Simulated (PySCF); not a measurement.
Methyl 2-furoate, C6H6O3.
Atom-mapped SMILES: `[CH3:1][O:2][C:3](=[O:4])[c:5]1[cH:6][cH:7][cH:8][o:9]1` (hydrogens: H10, H11, H12 on C1; H13 on C6; H14 on C7; H15 on C8)

Theory: PBE0-D3(BJ)/def2-SVP geometry optimisation, gas phase in PySCF 2.14.0.

Task: List the bond lengths, angles and torsions at this level.

Result: 
```json
{"bond": "C1–O2", "length (Å)": "1.416"}
{"bond": "O2–C3", "length (Å)": "1.335"}
{"bond": "C3=O4", "length (Å)": "1.206"}
{"bond": "C3–C5", "length (Å)": "1.466"}
{"bond": "C5–C6", "length (Å)": "1.370"}
{"bond": "C6–C7", "length (Å)": "1.422"}
{"bond": "C7–C8", "length (Å)": "1.368"}
{"bond": "C8–O9", "length (Å)": "1.340"}
{"bond": "C5–O9", "length (Å)": "1.352"}
{"bond": "C1–H10, C1–H11, C1–H12", "length (Å)": "1.099"}
{"bond": "C6–H13", "length (Å)": "1.087"}
{"bond": "C7–H14", "length (Å)": "1.088"}
{"bond": "C8–H15", "length (Å)": "1.087"}
```

Bonds in one row agree within 0.01 Å and their mean is given. A selection of angles:
```json
{"angle": "C1–O2–C3", "degrees": "115.5"}
{"angle": "O2–C3–O4", "degrees": "124.3"}
{"angle": "O2–C3–C5", "degrees": "112.5"}
{"angle": "O4–C3–C5", "degrees": "123.2"}
{"angle": "C3–C5–C6", "degrees": "129.4"}
{"angle": "C3–C5–O9", "degrees": "120.4"}
{"angle": "C6–C5–O9", "degrees": "110.2"}
{"angle": "C5–C6–C7", "degrees": "106.0"}
{"angle": "C6–C7–C8", "degrees": "105.7"}
{"angle": "C7–C8–O9", "degrees": "110.9"}
{"angle": "C5–O9–C8", "degrees": "107.3"}
```

Dihedral angles: C1–O2–C3–O4 0° (synperiplanar); O2–C3–C5–C6 180° (antiperiplanar).

The 4 C–C bonds span 1.368 Å (C7–C8, aromatic) to 1.466 Å (C3–C5, drawn single), a spread of 0.098 Å. The 5-membered ring C5–C6–C7–C8–O9 has internal angles of 105.7° to 110.9° (sum 540°, against 540° for a flat polygon); it is planar, 0.00 Å rms from its mean plane, widest ring torsion 0°. The 5 C–O bonds span 1.206 Å (C3=O4, drawn double) to 1.416 Å (C1–O2, drawn single), a spread of 0.210 Å. The 9 heavy atoms lie in one plane (0.002 Å rms). Of the pairs four or more bonds apart, O4···H10 is among the closest relative to their van der Waals radii: 2.62 Å, 96 % of the sum of Bondi's values. O2 (ester single-bonded oxygen) is bent (angle 115.5°).

Point group: Cs (tolerance 0.08 Å). No frequency check. The numbers are those of one conformer.

On one thread of an Arm Neoverse V1, shared host with 32 logical CPUs at a one-minute load of 17, this took 73 s of wall time and 0.75 GiB of memory at its peak. That covers the optimisation of the geometry.
